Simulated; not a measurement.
The numbers below are computed, except where a source is named.
Species: the radon ion Rn5+. Configuration: [Hg] 6p1. Level of theory: scalar-relativistic Kohn-Sham, PBE, spin-unpolarised, spherical densities, finite nucleus; Fermi nuclear charge, rms radius 5.6915 fm (a radial shooting solver on a logarithmic mesh with Libxc functionals).

Normalised radial functions P(r) = r R(r), r in bohr:

```
   r/bohr * 6s, o 6p (the largest magnitude, 0.903, reaches the edge; | marks zero, & curves that meet)
 0.001215                             o *
 0.001633                             o *
 0.002196                             o *
 0.002952                             o  *
 0.003969                             o  *
 0.005336                             |o *
 0.007174                             |o *
 0.009568                             | o*
  0.01286                             | &
   0.0173                             *  o
  0.02325                           * |   o
  0.03126                         *   |   o
  0.04203                        *    |   o
  0.05651                          *  | o
  0.07598                           o |*
   0.1021                       o     |     *
   0.1362                       o     |      *
   0.1832                             &
   0.2463                    *        |      o
   0.3311                     *       |       o
   0.4452                            o|    *
   0.5985                 o           |              *
   0.8047                  o          |      *
    1.082                *            |  o
    1.454  *                          |                   o
     1.94     *                       |                        o
    2.608                 *           |                 o
    3.507                          *  |      o
    4.715                             *o
    6.339                             &
```

6s: eigenvalue -73.302 eV, 5 radial nodes at r = 0.0173, 0.0702, 0.180, 0.402, 0.900 bohr, <r> = 1.71 bohr, 90 % of the charge inside 2.42 bohr. 6p: eigenvalue -55.293 eV, 4 radial nodes at r = 0.0650, 0.186, 0.435, 1.03 bohr, <r> = 2.02 bohr, 90 % of the charge inside 2.87 bohr.

The run behind this took 0.14 s on one thread (processor not recorded).
